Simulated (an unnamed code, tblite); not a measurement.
Cost and result up the ladder for [Ni(dmso-O)(H2O)5]2+ (C2H16NiO6S²⁺) (26 atoms). Total charge 2; triplet. Geometry: PBE-D4/def2-SVP.

| atom | x (Å) | y (Å) | z (Å) |
| --- | --- | --- | --- |
| Ni1 | -0.1681 | -1.1043 | 0.5430 |
| O2 | 0.2494 | 0.3031 | -0.8280 |
| S3 | -0.2686 | 1.7989 | -0.6702 |
| C4 | -0.4474 | 2.3590 | -2.3801 |
| C5 | 1.1889 | 2.7421 | -0.1555 |
| H6 | -0.6940 | 3.4398 | -2.3628 |
| H7 | 0.4967 | 2.1712 | -2.9274 |
| H8 | -1.2879 | 1.7931 | -2.8240 |
| H9 | 2.0183 | 2.5644 | -0.8676 |
| H10 | 1.4380 | 2.3869 | 0.8615 |
| H11 | 0.9167 | 3.8165 | -0.1207 |
| O12 | -0.5368 | -2.7855 | 1.7287 |
| H13 | -1.3740 | -2.7744 | 2.2357 |
| H14 | 0.0875 | -3.3255 | 2.2526 |
| O15 | 0.7097 | 0.0455 | 2.0547 |
| H16 | 1.6681 | -0.1630 | 2.0719 |
| H17 | 0.4238 | 0.0272 | 2.9911 |
| O18 | -1.1239 | -2.1591 | -0.9682 |
| H19 | -1.1663 | -3.1370 | -0.9485 |
| H20 | -0.9348 | -1.9064 | -1.8945 |
| O21 | 1.8242 | -1.5670 | 0.1132 |
| H22 | 2.0282 | -0.9570 | -0.6304 |
| H23 | 2.2250 | -2.4297 | -0.1173 |
| O24 | -2.1111 | -0.5821 | 1.0717 |
| H25 | -2.7532 | -0.8506 | 0.3817 |
| H26 | -2.4086 | 0.2941 | 1.3895 |

The unnamed code on 4 threads of Arm Neoverse V1 on a shared host; xTB runs through tblite. Times are rough, summed over both states, and most runs start from the orbitals of an earlier one. No level here is sound enough to serve as a yardstick. The other state is a singlet at its own geometry, which has other bonds, so the gap mixes isomer and spin.

The xTB rows come from tblite. B3LYP takes the VWN-RPA correlation. In the singlet geometry the species has come apart into loosely held pieces.

Run but left out: HF/def2-SVP, MP2/def2-SVP (singlet: restricted singlet, unstable towards broken spin symmetry).

xTB has no spin-polarisation term.

```csv
level,functions,wall time,singlet − triplet (eV),remarks
GFN2-xTB,66,–,0.28,–
GFN1-xTB,82,–,0.14,–
PBE-D4/def2-TZVP,426,30 s,0.18,restricted SCF unstable in HF (singlet)
BLYP-D4/def2-TZVP (with forces),426,38 s,0.21,restricted SCF unstable in HF (singlet)
r2SCAN-D4/def2-TZVP (with forces),426,69 s,1.01,restricted SCF unstable in HF (singlet)
PBE0-D4/def2-TZVP,426,2 min,1.03,restricted SCF unstable in HF (singlet)
B3LYP-D4/def2-TZVP,426,2.1 min,0.82,restricted SCF unstable in HF (singlet)
```
